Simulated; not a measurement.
C2H3BF, SMILES `C=C[B-]F` (excited triplet) (charge -1, multiplicity 3). This triplet is an excited state, 0.11 eV above the relaxed singlet at the level frozen-core SC-NEVPT2@CASSCF(2e,2o)/aug-cc-pVTZ.

Cartesian coordinates (Å):
SMILES: C=C[B-]F
```xyz
7

C     -1.1792    -0.0944    -0.0996
C      0.1749     0.1739     0.1154
B      1.3906    -0.5603    -0.3062
F      2.6942    -0.1914    -0.0294
H     -1.9606     0.5541     0.2829
H     -1.5019    -0.9662    -0.6600
H      0.3820     1.0843     0.6970
```
Charge -1, spin multiplicity 3.

Question: Give the natural occupations of the active orbitals, the CASSCF energy and the corrected energy for frozen-core SC-NEVPT2@CASSCF(6e,6o)/aug-cc-pVTZ // B3LYP-D3(BJ)/def2-TZVPD.

Answer: 
The natural occupations is 1.98, 1.94, 1.00, 1.00, 0.05, 0.02. The CASSCF energy is -201.6762 Ha and the corrected energy is -202.3003 Ha.
